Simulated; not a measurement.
Species: Al2+. Configuration: [He] 2p6 3s1 4f2 (not the ground configuration).

Method: scalar-relativistic Kohn-Sham, Wu-Cohen GGA, spin-polarised, spherical densities, finite nucleus; open shells are filled with parallel spins first; Fermi nuclear charge, rms radius 3.061 fm; computed with a radial shooting solver on a logarithmic mesh with Libxc functionals.

Energy parts (eV):
| part | energy |
|---|---|
| total | -6278.250 |
| kinetic | 6292.029 |
| electron-nucleus | -14436.102 |
| Hartree | 2294.699 |
| exchange-correlation | -428.875 |

Orbitals (lengths in bohr, moments of r in powers of bohr):
[
 {"orbital": "1s up", "occ.": "1", "eigenvalue (eV)": "-1599.707", "<r^4>": "0.0009778", "<r>": "0.1201"},
 {"orbital": "1s down", "occ.": "1", "eigenvalue (eV)": "-1599.447", "<r^4>": "0.0009778", "<r>": "0.1201"},
 {"orbital": "2p up", "occ.": "3", "eigenvalue (eV)": "-142.6214", "<r^4>": "0.2976", "<r>": "0.5495"},
 {"orbital": "2p down", "occ.": "3", "eigenvalue (eV)": "-142.1965", "<r^4>": "0.2909", "<r>": "0.5478"},
 {"orbital": "3s up", "occ.": "1", "eigenvalue (eV)": "-42.2871", "<r^4>": "18.86", "<r>": "1.756"},
 {"orbital": "3p up", "occ.": "0", "eigenvalue (eV)": "-33.7391", "<r^4>": "26.11", "<r>": "1.875"},
 {"orbital": "3d up", "occ.": "0", "eigenvalue (eV)": "-22.6648", "<r^4>": "40.90", "<r>": "2.020"},
 {"orbital": "4f up", "occ.": "2", "eigenvalue (eV)": "-7.7591", "<r^4>": "889.7", "<r>": "4.637"}
]

The highest occupied level is 4f up at -7.759 eV. The configuration is held as typed, so some empty levels lie below it. The electron density at the nucleus is 1414 e/bohr^3 (large components only). The spin density at the nucleus is 8.123 e/bohr^3 (1s 0.124, 3s 7.999). The density falls to 0.001 e/bohr^3 at r = 5.46 bohr. Spin moment in Bohr magnetons: 3. Summed over all electrons, <r^2> = 54.12 bohr^2, which gives a Langevin (diamagnetic) susceptibility term of -42.9 x 10^-6 cm^3/mol.

Time and hardware: the run behind this took 0.15 s on one thread (processor not recorded).
